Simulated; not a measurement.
Question: The americium ion Am9+ is in [Hg] 5f4 6p2. Calculated with a radial shooting solver on a logarithmic mesh with Libxc functionals: non-relativistic Kohn-Sham, PBE, spin-polarised, spherical densities, point nucleus. Open shells are filled with parallel spins first. One electron is removed from 5d, 6s, 6p, 5f in turn, with full relaxation. Which removal costs least, and what does each cost?

Answer: 6p 137.09 eV; 5f 143.58 eV; 6s 151.16 eV; 5d 253.80 eV. The 6p electron leaves first.

Timing: 5 timed runs behind this needed 0.22 s of wall time each, on one thread (processor not recorded).
